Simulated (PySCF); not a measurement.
C5H5Cl, SMILES C=C(Cl)C#CC.

Geometry: PBE-D3(BJ)/def2-SVP. The structure was generated by enumeration, and PubChem lists no compound with its InChIKey, so it may never have been made.

Vertical ionisation energy (IE) and electron affinity (EA) in eV. Rows of orbital energies are one-electron estimates. Where ΔSCF, EOM or ADC give a negative EA the extra electron is unbound and the value depends on the basis.

```json
[
 {"level": "−ε(HOMO), −ε(LUMO), ωB97X/def2-TZVP (PySCF)", "IE": "9.12", "EA": "-0.91"},
 {"level": "−ε(HOMO), −ε(LUMO), PBE/def2-TZVP (PySCF)", "IE": "[?]", "EA": "[?]"}
]
```

Problem. Fill in the missing entries. (The exact figures need the calculation; the answer reports its results.)

Solution. 
- −ε(HOMO), −ε(LUMO), PBE/def2-TZVP (PySCF), IE: 5.85
- −ε(HOMO), −ε(LUMO), PBE/def2-TZVP (PySCF), EA: 2.04
